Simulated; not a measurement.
CH₈AlNOSi, SMILES `[NH2][Al]([OH])[CH2][SiH3]`. Total charge 0; spin multiplicity 1. Geometry: relaxed with PBE0-D4/def2-TZVP. It is one conformer, not always the lowest.

```xyz
13

N     1.761    0.836    0.839
Al    1.074   -0.226   -0.396
O     1.996   -1.449   -1.128
C    -0.778   -0.026   -0.939
Si   -1.989    0.010    0.473
H     2.706    0.823    1.183
H     1.230    1.545    1.318
H     2.905   -1.648   -0.914
H    -1.033   -0.843   -1.622
H    -0.884    0.910   -1.502
H    -1.878   -1.229    1.295
H    -1.704    1.167    1.368
H    -3.406    0.129    0.026
```

What is the dipole moment at PBE/def2-TZVPP? (An estimate is asked.)

Computed: 1.93 D, with components (1.69, 0.85, 0.37) D in this frame, pointing from negative to positive charge.

And with r2SCAN, B3LYP, ωB97M-V? (Estimate.)

Computed: r2SCAN 1.97 D, B3LYP 1.94 D, ωB97M-V 1.95 D.

Give the Mulliken charges with PBE, ωB97M-V, B3LYP in def2-TZVPP. (Best estimate.)

Computed: 
```csv
atom,PBE,ωB97M-V,B3LYP
N1,-0.40,-0.38,-0.42
Al2,0.49,0.62,0.60
O3,-0.37,-0.39,-0.41
C4,-0.34,-0.50,-0.39
Si5,0.16,0.16,0.24
H6,0.13,0.10,0.12
H7,0.14,0.11,0.13
H8,0.16,0.15,0.16
H9,0.12,0.13,0.11
H10,0.10,0.12,0.09
H11,-0.06,-0.04,-0.08
H12,-0.07,-0.05,-0.09
H13,-0.06,-0.04,-0.08
```

B3LYP here is the variant with VWN-RPA as its local correlation; programs differ in this.

Wall times of runs on this molecule (13 atoms): PBE0-D4/def2-TZVPP single point, 4 s; B97M-V/def2-TZVPP single point, 11 s; wB97M-V/def2-TZVPP single point, 16 s; PBE0-D4/def2-TZVP relaxation, 36 s; PBE0-D4/def2-TZVP vibrational analysis, 3.4 min. They ran on 4 threads of Arm Neoverse V1. The hosts were shared, so the times are rough. The program was a development build.
